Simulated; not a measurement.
The numbers below are computed, except where a source is named.
Question: Cn I, 112 electrons, occupied as [Rn] 5f14 6d10 7s2 (a chosen configuration; the ground configuration is not known). Code: a radial shooting solver on a logarithmic mesh with Libxc functionals. Model: scalar-relativistic Kohn-Sham, BLYP, spin-polarised, spherical densities, point nucleus. Some entries of the table are withheld. Estimate them.

orbital,occ.,eigenvalue (hartree),<r^2> (bohr^2)
1s,2,-7122.503,0.0001383
2s,2,-1450.504,0.002015
2p,6,-1079.757,0.002131
3s,2,-388.1806,0.01317
3p,6,-289.5324,0.01601
3d,10,-231.6173,0.01369
4s,2,-110.6212,0.05892
4p,6,-78.81186,0.07545
4d,10,-56.78203,0.08143
4f,14,-36.32420,0.07364
5s,2,-28.53151,(1)
5p,6,-17.98141,(2)
5d,10,-9.97081,0.3970
6s,2,-5.04742,0.9473
5f,14,-2.65128,0.5860
6p,6,-2.23809,1.525
7s,2,-0.34362,6.859
6d,10,-0.28921,3.647

Answer: 
(1) 5s <r^2> (bohr^2): 0.2274
(2) 5p <r^2> (bohr^2): 0.3088

Cost: the calculation behind this took 0.54 s of wall time on one thread (processor not recorded).
